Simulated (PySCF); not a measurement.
Input of a run (PBE0-D3(BJ)/def2-SVP geometry optimisation, gas phase, def2 core potentials past Kr (PySCF 2.14.0)), started from GFN1-xTB:
```
{"job": {"xc": "PBE0", "basis": "def2-SVP", "d3": "d3bj", "grid": 1, "maxiter": 40, "shake": 0.03, "kind": "geom"}, "charge": 0, "multiplicity": 2}
Ta     0.125750     0.234780    -0.116220
C      0.509260     0.311660     2.155220
C      1.821310     0.349730     2.772830
C     -0.193200     1.459870     1.872600
C     -1.545270     0.965960     1.392500
C     -1.515720    -0.416870     1.418310
C     -0.210790    -0.845430     1.886290
H      2.508000    -0.506930     2.503120
H      1.763640     0.379990     3.942870
H      2.419550     1.246100     2.533660
H     -0.055700     2.477530     2.095710
H     -2.379080     1.600170     1.199580
H     -2.419620    -1.052720     1.157540
H      0.021680    -1.850660     2.094270
C     -0.744390    -0.930400    -1.953570
C     -0.949310    -2.339220    -1.966020
C     -1.683310     0.120310    -1.621480
C     -1.143620     1.382620    -1.813560
C      0.188540     1.150640    -2.301340
C      0.365870    -0.196130    -2.356710
H     -0.057650    -2.910340    -1.857430
H     -1.318420    -2.728790    -2.993860
H     -1.645860    -2.655390    -1.293050
H     -2.728750    -0.091380    -1.337720
H     -1.578470     2.278860    -1.718770
H      0.837230     1.993220    -2.645180
H      1.321690    -0.734510    -2.718360
C      1.647870     1.804650    -0.058670
N      2.447990     2.578610    -0.037370
C      1.618250    -1.095970    -0.160500
N      2.411100    -1.990670    -0.081240
```

Output (energies in Eh, forces in Eh/bohr):
```
step   0  E = -707.20239133  max force = 0.107713
step   1  E = -707.27591958  max force = 0.034442
step   2  E = -707.28188428  max force = 0.011124
step   3  E = -707.28432671  max force = 0.010441
step   4  E = -707.28497283  max force = 0.007754
step   5  E = -707.28517309  max force = 0.006474
step   6  E = -707.28524469  max force = 0.004849
step   7  E = -707.28533226  max force = 0.003364
step   8  E = -707.28540503  max force = 0.002164
step   9  E = -707.28545184  max force = 0.001240
step  10  E = -707.28546852  max force = 0.000506
step  11  E = -707.28547043  max force = 0.000465
step  12  E = -707.28546433  max force = 0.000485
step  13  E = -707.28546806  max force = 0.000361
optimisation converged
```

Q: Summarise the run.

A: The energy falls by 2.261 eV over 14 energy and gradient evaluations, the largest force component goes from 0.1077 to 3.6e-04 Eh/bohr, and the atoms move by 0.086 Å rms after alignment. The bond that changes most is Ta1–C30 (ends: tantalum bonded to 12 C; carbon bonded to N and Ta), which lengthens by 0.150 Å. Bonds longer at the end by more than 0.005 Å: 25 of 40; shorter: 15. Among the angles that change most is Ta1–C4–H11, from 131.7° to 119.5°. Among the dihedrals that turn most is Ta1–C2–C4–H11, from -130° to -114°. The energy rose by more than 1e-6 Eh at step 12. The first step brought 89 % of the lowering.

Q: What are the final bond lengths?

A: Ta1–C2 2.418 Å, Ta1–C4 2.413 Å, Ta1–C5 2.404 Å, Ta1–C6 2.406 Å, Ta1–C7 2.417 Å, Ta1–C15 2.398 Å, Ta1–C17 2.366 Å, Ta1–C18 2.398 Å, Ta1–C19 2.446 Å, Ta1–C20 2.421 Å, Ta1–C28 2.152 Å, Ta1–C30 2.150 Å, C2–C3 1.492 Å, C2–C4 1.430 Å, C2–C7 1.429 Å, C3–H8 1.098 Å, C3–H9 1.102 Å, C3–H10 1.098 Å, C4–C5 1.414 Å, C4–H11 1.089 Å, C5–C6 1.424 Å, C5–H12 1.089 Å, C6–C7 1.413 Å, C6–H13 1.089 Å, C7–H14 1.089 Å, C15–C16 1.493 Å, C15–C17 1.425 Å, C15–C20 1.430 Å, C16–H21 1.099 Å, C16–H22 1.102 Å. Numbering counts from 1 in the input's order; the species is Ta(C5H4Me)2(CN)2 (`C[c-]12->[Ta+2]3456789([C]#N)([C]#N)(<-[cH]([cH]->3[cH]->41)[cH]->52)<-[cH]1[cH]->6[cH]->7[c-]->8(C)[cH]->91`) [radical].

The run used 326 basis functions and 111 SCF cycles in all. On an Arm Neoverse V1 with one thread (shared host), this took 66 min of wall time and 2.0 GiB of memory at its peak.

No PBE0-D3(BJ)/def2-SVP frequencies stand behind this structure, so it isn't proved a minimum. ⟨S²⟩ = 0.760 (exact for a doublet: 0.75).
